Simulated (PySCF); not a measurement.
Isomers of C5H3ClF4, one GFN2-xTB conformer each. Single-point energies are computed at PBE0/pcSseg-1 (PySCF, gas phase, no added dispersion term), electronic only.

Task: Rank them by PBE0/pcSseg-1 energy, lowest first (kJ/mol).
A. `[CH2:1]=[C:2](/[C:3]([Cl:4])=[CH:5]\[F:6])[C:7]([F:8])([F:9])[F:10]` with C1–C2–C3–Cl4 22°
B. `[CH2:1]=[CH:2]/[C:3](=[C:4](/[F:5])[Cl:6])[C:7]([F:8])([F:9])[F:10]` with C1–C2–C3–C4 179°

Result: B (0.0), A (5.0).

Neighbours about 10 kJ/mol apart or less (C=C/C(=C(/F)Cl)C(F)(F)F and C=C(/C(Cl)=C\F)C(F)(F)F) can change places with a better method, another conformer or zero-point energy. GFN2-xTB itself gives, in the same order: 1.6, 0.0. GFN2-xTB puts C=C(/C(Cl)=C\F)C(F)(F)F lowest instead.

Task: Which frontier levels, dipoles and rotational constants go with these structures?

Result: 
| SMILES | HOMO (eV, PBE0/pcSseg-1) | LUMO (eV) | dipole (D) | A, B, C (MHz) |
| --- | --- | --- | --- | --- |
| C=C/C(=C(/F)Cl)C(F)(F)F | -7.42 | -1.67 | 2.29 | 1674, 873.4, 637.6 |
| C=C(/C(Cl)=C\F)C(F)(F)F | -7.46 | -1.83 | 2.18 | 1693, 895.2, 668.3 |

Time and hardware: of two timed runs behind this (PBE0/pcSseg-1 NMR shielding; inputs of 13 atoms), the shorter took 37 s of wall time and the longer 39 s, on one thread of Arm Neoverse V1 (where recorded). Some hosts were shared with other jobs.
